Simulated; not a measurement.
Task: Charge is removed step by step from the 4d down level of W2+, starting from [Kr] 4d(up 5, down 5) 4f14 5s2 5p6 5d4. Level of theory: scalar-relativistic Kohn-Sham, SCAN, spin-polarised, spherical densities, finite nucleus; open shells are filled with parallel spins first (spin-orbit coupling, left out, can overturn this in heavy ions); meta-GGA in the generalised Kohn-Sham scheme; Fermi nuclear charge, rms radius 5.3658 fm (a radial shooting solver on a logarithmic mesh with Libxc functionals). At the starting occupation the eigenvalue is -257.75 eV. Estimate the energy to remove one whole electron from this level, the eigenvalue at the end, and how far E(n) bends from a straight line.

Result: Delta-SCF 269.06 eV; final eigenvalue -281.45 eV; the deviation from the straight line is -2.965 eV at 0.5 electron removed, the largest on the grid computed. Slater's transition state (half an electron removed) gives 269.31 eV. Integrating minus the eigenvalue over the occupation (Janak's theorem) gives 269.40 eV. In this scalar-relativistic scheme the density is built from large components alone, so the theorem holds only approximately. The mean slope of the eigenvalue, de/dn, is 23.7 eV per electron.

Cost: 9 timed runs behind this took 0.35 to 0.38 s of wall time each (median 0.37 s), on one thread (processor not recorded).
